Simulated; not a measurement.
U IV, 89 electrons, occupied as [Rn] 5f2 7p1 (not the ground configuration).

Calculated with a radial shooting solver on a logarithmic mesh with Libxc functionals: scalar-relativistic Kohn-Sham, BLYP, spin-polarised, spherical densities, finite nucleus; open shells are filled with parallel spins first (spin-orbit coupling, left out, can overturn this in heavy ions); Fermi nuclear charge, rms radius 5.8571 fm.

Energy parts (eV):
part                       energy
total                  -760854.78
kinetic                 893561.88
electron-nucleus      -1922082.82
Hartree                 280505.30
exchange-correlation    -12839.14

Orbitals (lengths in bohr, moments of r in powers of bohr):
| orbital | occ. | eigenvalue (eV) | <r^4> | <r> |
|---|---|---|---|---|
| 1s up | 1 | -115959.8 | 1.961e-07 | 0.01366 |
| 1s down | 1 | -115959.8 | 1.961e-07 | 0.01366 |
| 2s up | 1 | -21710.02 | 0.00002685 | 0.05733 |
| 2s down | 1 | -21710.01 | 0.00002685 | 0.05733 |
| 2p up | 3 | -18056.70 | 0.00002440 | 0.05340 |
| 2p down | 3 | -18056.69 | 0.00002440 | 0.05340 |
| 3s up | 1 | -5505.056 | 0.0009469 | 0.1479 |
| 3s down | 1 | -5504.856 | 0.0009469 | 0.1479 |
| 3p up | 3 | -4490.233 | 0.001128 | 0.1521 |
| 3p down | 3 | -4490.025 | 0.001128 | 0.1521 |
| 3d up | 5 | -3606.102 | 0.0008710 | 0.1383 |
| 3d down | 5 | -3605.939 | 0.0008710 | 0.1383 |
| 4s up | 1 | -1425.590 | 0.01915 | 0.3203 |
| 4s down | 1 | -1425.450 | 0.01916 | 0.3203 |
| 4p up | 3 | -1093.846 | 0.02659 | 0.3449 |
| 4p down | 3 | -1093.727 | 0.02658 | 0.3450 |
| 4d up | 5 | -758.8709 | 0.03346 | 0.3580 |
| 4d down | 5 | -758.7414 | 0.03345 | 0.3580 |
| 4f up | 7 | -403.8393 | 0.03873 | 0.3546 |
| 4f down | 7 | -403.6390 | 0.03867 | 0.3545 |
| 5s up | 1 | -340.8885 | 0.3463 | 0.6671 |
| 5s down | 1 | -340.2033 | 0.3449 | 0.6665 |
| 5p up | 3 | -238.2563 | 0.5701 | 0.7507 |
| 5p down | 3 | -237.3492 | 0.5672 | 0.7498 |
| 5d up | 5 | -129.8373 | 1.165 | 0.8805 |
| 5d down | 5 | -128.6911 | 1.159 | 0.8792 |
| 6s up | 1 | -76.9480 | 7.594 | 1.443 |
| 6s down | 1 | -75.7162 | 7.708 | 1.447 |
| 6p up | 3 | -50.9779 | 16.40 | 1.736 |
| 6p down | 3 | -50.0047 | 16.76 | 1.746 |
| 5f up | 2 | -32.5795 | 8.564 | 1.334 |
| 5f down | 0 | -31.3508 | 8.941 | 1.344 |
| 7p up | 1 | -18.4859 | 365.5 | 3.843 |

The highest occupied level is 7p up at -18.486 eV. The configuration is held as typed, so some empty levels lie below it. Spin moment in Bohr magnetons: 3.

Cost: the calculation behind this took 0.46 s of wall time on one thread (processor not recorded).
